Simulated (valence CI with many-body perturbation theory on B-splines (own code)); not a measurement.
# Level structure of Ra38+

Method: valence CI with perturbative core correlation (CI+MBPT): four valence electrons over a frozen Dirac-Fock core [Kr] 4d10, a basis of 7 s, 7 p, 7 d, 7 f, 4 g, 2 h functions for each j, with the one-electron correlation potential Σ1, the two-electron term Σ2, the three-electron term Σ3, Breit, model QED; selected CI, second order for the rest, scaled by the run's own slope (own B-spline code, finite nucleus).

No measured spectrum was set against this ion. As an estimate, large intervals hold to a few tenths of a per cent, small ones and those within an open d or f shell to about a per cent. Excitations out of the core, of the other parity, are not computed and may begin above about 227 eV (a cautious bound); beyond it only levels of the ground parity were kept, without lifetimes.

Levels 46 to 90 of 123, with energies above the lowest level, (4f5/2^4) J=4. "Leading %" is the weight of the configuration and term that name the level; weights of strongly mixed levels are sums over their largest components and can fall short. In the jj column 3d3/2^4 stands for four electrons in 3d with j = 3/2. Lifetimes count E1, E2, E3, M1 and M2 decay at the calculated energies, and are blank where another channel may lead or the interval is too uncertain; long ones can be off by a factor of two.

```tsv
No.	Configuration	Term	J	E (eV)	Leading %	Lifetime	Leading jj	Second component
46	4f4	5I	8	31.677	38	43.9 μs	4f5/2 4f7/2^3 (76 %)	27 % 4f4 3M
47	4f4	3H	5	31.748	56	147 μs	4f5/2^2 4f7/2^2 (85 %)	20 % 4f4 3G
48	4f4	3F	3	31.930	41	117 μs	4f5/2^2 4f7/2^2 (76 %)	34 % 4f4 3G
49	4f4	3G	4	31.933	52	66.1 μs	4f5/2^2 4f7/2^2 (69 %)	14 % 4f4 3H
50	4f4	3I	5	32.153	43	92.9 μs	4f5/2^2 4f7/2^2 (47 %)	22 % 4f4 1H
51	4f4	3F	2	33.247	43	65.4 μs	4f5/2^2 4f7/2^2 (71 %)	22 % 4f4 1D
52	4f4	3G	3	33.487	31	82.0 μs	4f5/2^2 4f7/2^2 (65 %)	30 % 4f4 5D
53	4f4	5D	0	34.288	50	30.7 μs	4f5/2^2 4f7/2^2 (85 %)	29 % 4f4 3P
54	4f4	1L	8	34.313	52	313 μs	4f5/2^2 4f7/2^2 (96 %)	47 % 4f4 3K
55	4f4	3K	7	35.004	64	171 μs	4f5/2^2 4f7/2^2 (96 %)	33 % 4f4 3I
56	4f4	3D	1	35.462	54	34.1 μs	4f5/2 4f7/2^3 (95 %)	34 % 4f4 3P
57	4f4	3L	9	35.549	69	76.1 μs	4f5/2 4f7/2^3 (99 %)	31 % 4f4 3M
58	4f4	3F	3	35.551	50	48.6 μs	4f5/2 4f7/2^3 (71 %)	30 % 4f4 3D
59	4f4	3G	4	35.643	53	40.9 μs	4f5/2 4f7/2^3 (60 %)	18 % 4f4 3H
60	4f4	3P	2	35.744	36	44.3 μs	4f5/2 4f7/2^3 (83 %)	34 % 4f4 3F
61	4f4	3H	6	35.851	49	84.5 μs	4f5/2 4f7/2^3 (58 %)	22 % 4f4 3I
62	4f4	3H	5	36.216	47	61.8 μs	4f5/2^2 4f7/2^2 (58 %)	36 % 4f4 3G
63	4f4	3I	5	36.740	29	39.9 μs	4f5/2 4f7/2^3 (72 %)	23 % 4f4 3G
64	4f4	1G	4	36.779	28	75.6 μs	4f5/2^2 4f7/2^2 (56 %)	24 % 4f4 3F
65	4f4	3F	3	37.431	47	55.9 μs	4f5/2^2 4f7/2^2 (51 %)	29 % 4f4 3D
66	4f4	3I	6	37.484	35	94.6 μs	4f5/2^2 4f7/2^2 (55 %)	34 % 4f4 3H
67	4f4	3P	2	38.390	27	82.1 μs	4f5/2^2 4f7/2^2 (54 %)	24 % 4f4 3D
68	4f4	1K	7	38.732	48		4f5/2 4f7/2^3 (94 %)	44 % 4f4 3I
69	4f4	3P	1	38.990	58		4f5/2^2 4f7/2^2 (75 %)	24 % 4f4 3D
70	4f4	3F	4	39.538	31	49.0 μs	4f5/2 4f7/2^3 (59 %)	18 % 4f4 3H
71	4f4	1N	10	39.749	61	71.4 μs	4f5/2 4f7/2^3 (89 %)	39 % 4f4 3M
72	4f4	1G	4	40.697	39	68.2 μs	4f5/2 4f7/2^3 (68 %)	31 % 4f4 3F
73	4f4	3H	6	40.893	40	44.9 μs	4f5/2 4f7/2^3 (59 %)	23 % 4f4 5G
74	4f4	1D	2	41.478	37	56.8 μs	4f5/2 4f7/2^3 (56 %)	31 % 4f4 3D
75	4f4	3H	4	41.888	28	39.7 μs	4f5/2 4f7/2^3 (64 %)	21 % 4f4 3F
76	4f4	1I	6	41.907	40	70.9 μs	4f5/2 4f7/2^3 (80 %)	28 % 4f4 3H
77	4f4	3H	5	41.913	36	33.6 μs	4f5/2 4f7/2^3 (71 %)	28 % 4f4 3G
78	4f4	3G	3	41.955	58	30.1 μs	4f5/2 4f7/2^3 (79 %)	29 % 4f4 3F
79	4f4	3G	5	42.751	51	52.4 μs	4f5/2 4f7/2^3 (59 %)	32 % 4f4 3H
80	4f4	3K	8	43.116	44	30.2 μs	4f7/2^4 (81 %)	29 % 4f4 1L
81	4f4	1D	2	43.845	37	42.3 μs	4f5/2^2 4f7/2^2 (52 %)	31 % 4f4 3F
82	4f4	3G	3	44.064	37	36.1 μs	4f5/2 4f7/2^3 (75 %)	26 % 4f4 3F
83	4f4	3K	8	44.541	50	58.1 μs	4f5/2 4f7/2^3 (87 %)	43 % 4f4 1L
84	4f4	3I	7	45.778	66		4f5/2 4f7/2^3 (95 %)	26 % 4f4 3K
85	4f4	3F	4	46.191	44	58.2 μs	4f5/2^2 4f7/2^2 (50 %)	33 % 4f4 1G
86	4f4	3H	6	46.582	48	85.7 μs	4f5/2^2 4f7/2^2 (76 %)	38 % 4f4 1I
87	4f4	3G	5	47.510	45		4f7/2^4 (59 %)	23 % 4f4 1H
88	4f4	1D	2	47.800	29		4f7/2^4 (84 %)	24 % 4f4 3P
89	4f4	3H	4	48.752	46	34.1 μs	4f5/2^2 4f7/2^2 (38 %)	31 % 4f4 3F
90	4f4	3D	1	49.305	69		4f5/2 4f7/2^3 (82 %)	22 % 4f4 3P
```

Where two levels of one J and parity lie close, their mixing, g and order are uncertain.

The calculation behind this took 3.3 min (wall time) on one thread of Intel Xeon at 2.3 GHz. The host was shared with other jobs.
